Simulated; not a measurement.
A set of 12 reactions (substitution), with CCSD(T)/CBS values in kJ/mol:

```csv
reaction,ΔE
`C[S][In]([Cl])[Cl]` + `N=C1O[SiH]1O` → `CO[SiH]1OC1=N` + `[SH][In]([Cl])[Cl]`,38.3
`CC1=CC1C` + `C=C(O)S` → `C=C(O)SC` + `CC1=CC1`,10.4
`C[CH2][SbH2]` + `B1CN1` → `CCN1BC1` + `[SbH3]`,20.4
`N[SiH2]C(F)[SiH3]` + `[OH][GaH][Br]` → `FC([SiH3])[O][GaH][Br]` + `N[SiH3]`,50.1
`C=C(Cl)S[SiH3]` + `CCO` → `C=C(Cl)OCC` + `[SiH3]S`,3.8
`CCC(F)CF` + `N=CO` → `O/C=N/CF` + `CCCF`,16.1
`C=[C]([SiH3])[InH2]` + H₂Se → `C=C([SiH3])[SeH]` + `[InH3]`,32.3
`CCCCC` + `[F][Al]([F])[SeH]` → `C[Se][Al]([F])[F]` + `CCCC`,9.0
`BB(C)CC` + `NBCBr` → `CNBCBr` + `BBCC`,86.9
`CNC([SiH3])S` + `[SH][Ti]([Cl])([Cl])[Cl]` → `C[S][Ti]([Cl])([Cl])[Cl]` + `NC([SiH3])S`,-25.6
`N[SiH2]C=[Se]` + `CBO` → `CBOC=[Se]` + `N[SiH3]`,62.9
`CC(C)(C)[NH][Sn]([Cl])([Cl])[Cl]` + `CNCS` → `CNCSC` + `CC(C)[NH][Sn]([Cl])([Cl])[Cl]`,12.3
```

Isolated molecules relaxed with PBE0-D4/def2-TZVP; ΔE leaves out vibrations. CCSD(T)/CBS adds triple-zeta CCSD(T) − MP2 to the extrapolated MP2 energy (def2 sets, frozen cores). This one scheme is used for every species. Functionals use def2-TZVPP. Elements past krypton have def2 core potentials. For Br, Ga, In, Sb, Se, Sn, Ti outer-core shells are correlated without core-valence functions, which leaves a few kJ/mol of doubt a bond. Scalar relativity is left out up to krypton. Each species was taken in one conformer, which may not be the lowest. Close contacts that the SMILES don't draw, and that count in the energies: Ga···F 2.17 Å in `FC([SiH3])[O][GaH][Br]`.

**Question.** Give the mean, mean absolute and largest difference (level minus CCSD(T)/CBS, kJ/mol) for: r2SCAN-D4, PBE0-D4, ωB97X-V, ωB97M-V, B2PLYP, r2SCAN, PBE0, HF/def2-TZVPP, CCSD/def2-TZVPP, HF/def2-QZVPP, MP2/def2-QZVPP, SCS-MP2/def2-QZVPP, MP2/CBS(def2), CCSD/CBS(def2). (An estimate is asked.)

**Answer.** The program gave:
| level | mean | mean absolute | largest |
| --- | --- | --- | --- |
| r2SCAN-D4 | -5.3 | 6.0 | -14.8 |
| PBE0-D4 | -4.0 | 4.6 | -10.8 |
| ωB97X-V | -5.1 | 6.0 | -12.6 |
| ωB97M-V | -3.0 | 3.9 | -7.6 |
| B2PLYP | -4.9 | 5.1 | -9.5 |
| r2SCAN | -5.5 | 6.2 | -14.7 |
| PBE0 | -4.6 | 5.5 | -11.6 |
| HF/def2-TZVPP | -8.7 | 10.2 | -20.1 |
| CCSD/def2-TZVPP | -2.1 | 4.0 | -7.8 |
| HF/def2-QZVPP | -8.5 | 10.1 | -19.9 |
| MP2/def2-QZVPP | 1.3 | 2.3 | 5.3 |
| SCS-MP2/def2-QZVPP | -1.1 | 1.3 | -2.7 |
| MP2/CBS(def2) | 2.2 | 3.5 | 7.6 |
| CCSD/CBS(def2) | 0.1 | 1.2 | 2.3 |

The largest T1 diagnostic in the set is 0.026, for `[SH][Ti]([Cl])([Cl])[Cl]` (customary mark 0.02).

CCSD(T)/CBS is a level of theory with its own doubt, and the functionals carry their triple-zeta basis error, so these figures describe this set and don't rank the functionals.

Wall-clock times of runs on species here (3 to 19 atoms): PBE0-D4/def2-TZVPP single point (47 runs), 0.35 to 8.6 s each on 2 to 8 threads, plus one NVIDIA H100 GPU for 5 of the runs; wB97X-V/def2-TZVPP single point (47 runs), 1.1 to 17 s each on 2 to 8 threads, plus one NVIDIA H100 GPU for 5 of the runs; PBE0-D4/def2-TZVP relaxation (47 runs), 1.9 to 99 s each on 2 to 8 threads, plus one NVIDIA H100 GPU for 5 of the runs; CCSD(T)/def2-TZVPP single point (47 runs), 1.4 s to 16 min each on 2 to 8 threads, plus one NVIDIA H100 GPU for 6 of the runs. They ran on various AMD EPYC, Arm Neoverse and Intel Xeon processors (where recorded). Some hosts and some GPUs were shared with other jobs. The program was a development build.
